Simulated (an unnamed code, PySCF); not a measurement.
C2H2N3, SMILES C1=NC=N[N]1 (connectivity only; charge and spin as stated), charge -1, multiplicity 1. Atoms are numbered in the order given.

```xyz
7

C      0.0000     1.0327     0.3229
N      0.0000     0.0000     1.1875
C      0.0000    -1.0327     0.3229
N      0.0000    -0.6773    -0.9608
N      0.0000     0.6773    -0.9608
H      0.0000     2.0794     0.6375
H      0.0000    -2.0794     0.6375
```
Charge -1, spin multiplicity 1.

Geometry: PBE0-D3(BJ)/def2-SVPD. The multiplicity is an assumed one; other spin states were not compared. The isomer is the one that the SMILES or the coordinates give; other isomers of the formula were not compared.

Two levels are set side by side: PBE-D3(BJ)/def2-SVPD (unnamed code) and PBE0-D3(BJ)/def2-SVPD (unnamed code). Each level has its own optimised geometry; the coordinates shown are those of the second. Frequencies come from the Hessian of PySCF at each geometry. Differences are taken from unrounded values.

```csv
quantity,PBE0-D3(BJ)
mean bond length (Å),1.271
bond C1–N2 (Å),1.347
bond C1–N5 (Å),1.332
bond N2–C3 (Å),1.347
bond C3–N4 (Å),1.332
bond N4–N5 (Å),1.355
bond C1–H6 (Å),1.093
bond C3–H7 (Å),1.093
highest harmonic wavenumber (cm⁻¹),3189
mean harmonic wavenumber (cm⁻¹),1370
zero-point energy (kcal/mol),29.38
```

What does PBE-D3(BJ) give, and how far is it from PBE0-D3(BJ)? (Estimate from the structure and the level; the computed values follow.)


| quantity | PBE-D3(BJ) | PBE-D3(BJ) minus PBE0-D3(BJ) |
|---|---|---|
| mean bond length (Å) | 1.284 | 0.013 |
| bond C1–N2 (Å) | 1.360 | 0.013 |
| bond C1–N5 (Å) | 1.347 | 0.015 |
| bond N2–C3 (Å) | 1.360 | 0.013 |
| bond C3–N4 (Å) | 1.347 | 0.015 |
| bond N4–N5 (Å) | 1.373 | 0.019 |
| bond C1–H6 (Å) | 1.101 | 0.008 |
| bond C3–H7 (Å) | 1.101 | 0.008 |
| highest harmonic wavenumber (cm⁻¹) | 3093 | -97 |
| mean harmonic wavenumber (cm⁻¹) | 1308 | -62 |
| zero-point energy (kcal/mol) | 28.04 | -1.34 |

Exact exchange shortens and stiffens bonds; PBE has none. Differences between two approximate levels are no errors against the true value.
